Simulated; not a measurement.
Program: an electronic-structure code. Geometries: PBE0-D4/def2-TZVP. ΔE: electronic, gas phase. CCSD(T)/CBS is the MP2 limit (def2-TZVPP, def2-QZVPP) plus CCSD(T) − MP2 in def2-TZVPP, frozen cores. This one scheme is used for every species.

Consider the hydrogenolysis of a C–F bond: `FC1(F)N[SiH2]1` + H₂ → `FC1N[SiH2]1` + H–F.

`FC1(F)N[SiH2]1`:

Cartesian coordinates in Å:
```
F -1.528 -0.912 0.877
C -0.853 0.041 0.180
F -1.783 0.973 -0.145
N -0.029 -0.405 -0.846
Si 0.978 0.310 0.330
H -0.243 -1.039 -1.599
H 1.657 1.581 -0.010
H 1.801 -0.549 1.212
```

H₂:

Cartesian coordinates in Å:
```
H 0.163 -0.144 -0.303
H -0.163 0.144 0.303
```

`FC1N[SiH2]1`:

Cartesian coordinates in Å:
```
F -0.623 -1.815 0.740
C -0.613 -0.660 -0.015
N -0.374 0.533 0.720
Si 0.918 0.315 -0.371
H -1.471 -0.692 -0.687
H -1.088 1.179 1.011
H 1.009 1.136 -1.604
H 2.243 0.003 0.205
```

H–F:

```xyz
2

F    -0.355   -0.039   -0.290
H     0.355    0.039    0.290
```

| species | CCSD(T)/CBS(def2) energy (Eh) |
| --- | --- |
| `FC1(F)N[SiH2]1` | -583.17434 |
| H₂ | -1.17544 |
| `FC1N[SiH2]1` | -483.98117 |
| H–F | -100.39570 |

Task: Work out ΔE.

Result: ΔE = (-483.98117) + (-100.39570) − (-583.17434) − (-1.17544) = -0.02709 Eh = -71.1 kJ/mol.

Task: What do rigid-rotor, harmonic-oscillator terms from PBE0-D4/def2-TZVP frequencies (298.15 K, 1 bar) make of the CCSD(T)/CBS value? (Estimate.)

Result: Computed: ΔZPE = +20.3 kJ/mol, ΔH = -53.2 kJ/mol, ΔS = 18 J/(mol·K), ΔG = -58.7 kJ/mol.

Largest T1 diagnostic among the species: 0.013.

From r2SCAN to r2SCAN0 (25 % exact exchange), in def2-TZVPP and without D4, ΔE moves by −6.7 kJ/mol. Leaving LDA and LC-ωPBE aside and taking each functional with its dispersion term where it has one, the values, not all of them listed here, spread over 15.8 kJ/mol, from PBE-QIDH to r2SCAN-D4. LDA lies +9.0 kJ/mol from PBE without D4.

Wall times of runs on species here (2 to 8 atoms): CCSD(T)/def2-QZVPP single point (2 runs), 0.15 to 0.75 s each; PBE0-D4/def2-TZVPP single point (4 runs), 0.05 to 3.7 s each; r2SCAN-D4/def2-TZVPP single point (4 runs), 0.2 to 6.5 s each; MP2/def2-QZVPP single point (2 runs), 16 to 23 s each; CCSD(T)/def2-TZVPP single point (4 runs), 0.1 s to 2.4 min each; PBE0-D4/def2-TZVP vibrational analysis (4 runs), 0.15 s to 2.3 min each. They ran on 2 threads of Arm Neoverse V1 (where recorded). Some hosts were shared, and the program was a development build.
